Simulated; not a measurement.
Polarisability of neutral berkelium, [Rn] 5f9 7s2, at imaginary frequency. Method: scalar-relativistic Kohn-Sham, exchange-only LDA, spin-polarised, spherical densities, finite nucleus; open shells are filled with parallel spins first (spin-orbit coupling, left out, can overturn this in heavy ions); Fermi nuclear charge, rms radius 5.82 fm (estimated from 0.836 A^(1/3) + 0.57 fm); computed with a radial shooting solver on a logarithmic mesh with Libxc functionals. Response by self-consistent Sternheimer equations with the Hartree and adiabatic exchange-only LDA kernel, the relativistic mass of each level held fixed and spin-orbit coupling left out.

| w (hartree) | alpha1(iw) (bohr^3) |
|---|---|
| 0.00266 | 140.1 |
| 0.0143 | 138.0 |
| 0.0360 | 128.6 |
| 0.0697 | 107.7 |
| 0.118 | 78.38 |
| 0.186 | 51.05 |
| 0.280 | 31.72 |
| 0.413 | 19.83 |
| 0.605 | 12.76 |
| 0.892 | 8.303 |
| 1.35 | 5.225 |
| 2.12 | 3.005 |
| 3.59 | 1.478 |
| 6.94 | 0.5505 |
| 17.5 | 0.1210 |

Static values: alpha1 = 140.1 bohr^3 (20.77 angstrom^3; uncoupled 283.4). C6 = 2096, triple-dipole C9 = 204800 atomic units. One-pole (London) frequency 4 C6 / (3 alpha1^2) = 0.142 hartree, against 0.029 for minus the highest occupied eigenvalue. Recommended static value: 125 bohr^3 (Schwerdtfeger and Nagle, 2023 table).

The calculation behind this took 2.3 s of wall time on one thread (processor not recorded).
